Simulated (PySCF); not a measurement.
## C₆ coefficients of unlike pairs at PBE0

Calculated with PySCF 2.14 from the dipole response of each species, C₆(A,B) = (3/π) ∫ α_A(iu) α_B(iu) du, in atomic units, from isotropic polarisabilities. For ions this is the dispersion term alone; charge-induced terms of lower order in 1/R come first.

| species | configuration | basis | relativity | α (bohr³) | C₆ (like pair) |
| --- | --- | --- | --- | --- | --- |
| N | [He] 2s2 2p3 (4S) | dyall-av3z (15s9p3d2f) | spin-free X2C | 7.628 | 25.85 |
| Hf | [Xe] 4f14 5d2 6s2 (3F) | x2c-TZVPPall with one added diffuse shell each of s, p, d, f type (12s8p8d4f1g) | spin-free X2C | 101.2 | 1345 |
| Mn²⁺ | [Ar] 3d5 (6S) | aug-cc-pVDZ (7s6p4d2f) | none | 3.671 | 10.33 |
| At²⁺ | [Xe] 4f14 5d10 6s2 6p3 (4S) | aug-cc-pwCVTZ-PP with ECP60MDF (8s7p6d4f1g) | core potential | 15.81 | 130.8 |

(1) Estimate C₆ for Hf with N.

No spin-orbit coupling is included, so At²⁺, close to jj coupling, stand for model states.

The other pairs:

| pair | C₆ |
| --- | --- |
| At²⁺, Mn²⁺ | 35.99 |
| Mn²⁺, Hf | 89.45 |
| At²⁺, N | 57.88 |
| At²⁺, Hf | 355.3 |
| Mn²⁺, N | 15.62 |

Results:

(1) The integral gives 163.9. The combination rule 2 C_A C_B / (C_A α_B/α_A + C_B α_A/α_B) gives 156.5 and the geometric mean 186.5.
